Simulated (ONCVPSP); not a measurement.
**Building the ONCV potential for germanium (Ge) (PBEsol, scalar-relativistic).**

* Element: Ge
* Generator: ONCVPSP 4.0.1
* Type: optimised norm-conserving Vanderbilt (ONCV)
* Functional: PBEsol
* Relativity: scalar-relativistic
* Frozen core: [Ar]
* Valence charge: 14
* Reference configuration: 3d10 4s1 (charge +3)
* Partial waves: 4s: rc 1.25 bohr, ncon 4, nbas 7, qcut 6.4 1/bohr, 2 projectors, debl 2.4 Ha; p scattering state at 0.16 Ha: rc 1.20 bohr, ncon 4, nbas 8, qcut 7.1 1/bohr, 3 projectors, debl 3.1 Ha; 3d: rc 1.20 bohr, ncon 5, nbas 10, qcut 12.9 1/bohr, 2 projectors, debl 2 Ha
* Local potential: polynomial inside 0.90 bohr (lpopt 5, dvloc0 0 Ha)
* Core correction: none

All-electron outer shells of the reference configuration (PBEsol, scalar-relativistic, ld1.x):

```csv
shell,level (eV),outermost node (bohr),outermost maximum (bohr)
3p,-149.45,0.23,0.54
3d,-63.12,–,0.50
4s,-40.39,0.76,1.62
```

**Question.** Does the generator finish with these settings?

**Answer.** No. ONCVPSP 4.0.1 stopped with "optimize: ERROR ps0norm > uunorm, code will stop": the continuity conditions at rc already need more norm inside rc than the all-electron wave has, so norm conservation cannot be met. It happened in the s channel.

The ONCVPSP run behind this lasted 0.16 s of wall time on one thread (processor not recorded).
